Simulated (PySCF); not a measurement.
CH₉N₃Si (SMILES C[Si](N)(N)N), singlet, geometry from GFN2-xTB; HF/6-31G, IEF-PCM(toluene) in PySCF.

PySCF was given this input:
```python
from pyscf import gto, scf, solvent

mol = gto.Mole()
mol.atom = '''
    C     1.772150   -0.459868    0.399086
    Si   -0.025062    0.010788    0.001893
    N    -0.897611   -0.151551    1.494357
    N    -0.288149    1.583943   -0.690614
    N    -0.581668   -1.039518   -1.254213
    H     1.829257   -1.414777    0.909475
    H     2.362602   -0.534061   -0.507759
    H     2.242762    0.281120    1.038190
    H    -0.467390    0.185711    2.339698
    H    -1.872786    0.101989    1.492840
    H    -0.006359    2.386236   -0.150495
    H    -0.005362    1.713274   -1.648493
    H    -0.510980   -2.029412   -1.086112
    H    -1.481770   -0.832027   -1.655071
'''
mol.basis = '6-31g'
mol.charge = 0
mol.spin = 0
mol.verbose = 4
mol.build()

mf = scf.RHF(mol)
mf = mf.PCM()
mf.with_solvent.method = 'IEF-PCM'
mf.with_solvent.eps = 2.3741
mf.with_solvent.vdw_scale = 1.0
mf.kernel()
```

It wrote (shortened):

```
PySCF version 2.14.0

[INPUT] verbose = 4
[INPUT] num. atoms = 14
[INPUT] num. electrons = 50
[INPUT] charge = 0
[INPUT] spin (= nelec alpha-beta = 2S) = 0
[INPUT] symmetry False subgroup None
[INPUT] Mole.unit = angstrom
[INPUT] Symbol           X                Y                Z      unit          X                Y                Z       unit  Magmom
[...]
nuclear repulsion = 256.424509206135
number of shells = 45
number of NR pGTOs = 170
number of NR cGTOs = 67
basis = 6-31g
ecp = {}

******** <class 'pyscf.solvent._attach_solvent.PCMRHF'> ********
method = PCMRHF
initial guess = minao
damping factor = 0
level_shift factor = 0
DIIS = <class 'pyscf.scf.diis.CDIIS'>
diis_start_cycle = 1
diis_space = 8
diis_damp = 0
SCF conv_tol = 1e-09
SCF conv_tol_grad = None
SCF max_cycles = 50
direct_scf = True
direct_scf_tol = 1e-13
******** <class 'pyscf.solvent.pcm.PCM'> (In testing) ********

WARN: PCM is an experimental feature. It is still in testing.
Features and APIs may be changed in the future.

lebedev_order = 29 (302 grids per sphere)
eps = 2.3741
frozen = False
Set gradient conv threshold to 3.16228e-05
Initial guess from minao.
PCM E_diel = -0.00135617030640193
Solvent Energy = -0.00135617030640193
init E= -495.906508008285
[...]
PCM E_diel = -0.018443302799356
Solvent Energy = -0.018443302799356
cycle= 1 E= -495.307075503645  delta_E= 0.599  |g|= 0.381  |ddm|= 3.22
[...]
PCM E_diel = -0.0159272719425246
Solvent Energy = -0.0159272719425246
cycle= 2 E= -495.346849586466  delta_E= -0.0398  |g|= 0.13  |ddm|= 0.523
[...]
PCM E_diel = -0.0168112334447739
Solvent Energy = -0.0168112334447739
cycle= 3 E= -495.351354271746  delta_E= -0.0045  |g|= 0.0453  |ddm|= 0.158
[...]
PCM E_diel = -0.0167062338087963
Solvent Energy = -0.0167062338087963
cycle= 4 E= -495.351978217312  delta_E= -0.000624  |g|= 0.00535  |ddm|= 0.0678
[...]
PCM E_diel = -0.0167690555773636
Solvent Energy = -0.0167690555773636
cycle= 5 E= -495.352004632892  delta_E= -2.64e-05  |g|= 0.00191  |ddm|= 0.0202
[...]
PCM E_diel = -0.0167873725362907
Solvent Energy = -0.0167873725362907
cycle= 6 E= -495.352007445371  delta_E= -2.81e-06  |g|= 0.000618  |ddm|= 0.00611
[...]
PCM E_diel = -0.0167936997520509
Solvent Energy = -0.0167936997520509
cycle= 7 E= -495.352007813062  delta_E= -3.68e-07  |g|= 0.000104  |ddm|= 0.00286
[...]
PCM E_diel = -0.0167937325538149
Solvent Energy = -0.0167937325538149
cycle= 8 E= -495.352007819095  delta_E= -6.03e-09  |g|= 4.13e-05  |ddm|= 0.000314
[...]
PCM E_diel = -0.0167936227285406
Solvent Energy = -0.0167936227285406
cycle= 9 E= -495.352007819565  delta_E= -4.7e-10  |g|= 6.46e-06  |ddm|= 5.08e-05
[...]
PCM E_diel = -0.0167935527736814
Solvent Energy = -0.0167935527736814
Extra cycle  E= -495.352007819591  delta_E= -2.61e-11  |g|= 2.78e-06  |ddm|= 1.44e-05
converged SCF energy = -495.352007819591
```
